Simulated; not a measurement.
Task: These are the eigenvalues of the occupied orbitals of an atom or ion with whole-number occupations (eV). Calculated with a radial shooting solver on a logarithmic mesh with Libxc functionals: Dirac Kohn-Sham, relativistic LDA (MacDonald-Vosko exchange, VWN5 correlation), spin-unpolarised, spherical densities, finite nucleus; Fermi nuclear charge, rms radius of each element as measured or else 0.836 A^(1/3) + 0.57 fm.

| orbital | eigenvalue |
|---|---|
| 1s1/2 | -159868.6 |
| 2s1/2 | -31661.20 |
| 2p1/2 | -30743.39 |
| 2p3/2 | -23310.99 |
| 3s1/2 | -8458.140 |
| 3p1/2 | -8023.826 |
| 3p3/2 | -6250.454 |
| 3d3/2 | -5573.717 |
| 3d5/2 | -5244.665 |
| 4s1/2 | -2447.966 |
| 4p1/2 | -2241.231 |
| 4p3/2 | -1748.452 |
| 4d3/2 | -1424.761 |
| 4d5/2 | -1339.474 |
| 4f5/2 | -910.7993 |
| 4f7/2 | -886.3106 |
| 5s1/2 | -720.7664 |
| 5p1/2 | -631.9432 |
| 5p3/2 | -496.9202 |
| 5d3/2 | -366.7877 |
| 5d5/2 | -346.6908 |
| 6s1/2 | -247.1045 |
| 6p1/2 | -215.8102 |
| 5f5/2 | -196.0218 |
| 5f7/2 | -192.1536 |

Which element is it, and in what charge state? The configuration may be excited.

Result: Z = 105, dubnium, charge +11: Db11+ in [Hg] 5f(5/2: 6, 7/2: 6) 6p(1/2: 2, 3/2: 0). The list shows which subshells hold electrons but not how many an open one holds; the 1s level, -5875.1 hartree, gives Z - s = 108.4 by -(Z - s)^2/2, which with screening and relativity narrows Z to a few neighbours, and the depths of the outer levels then fix element, charge and occupations together.

The calculation behind this took 0.25 s on one thread (processor not recorded).
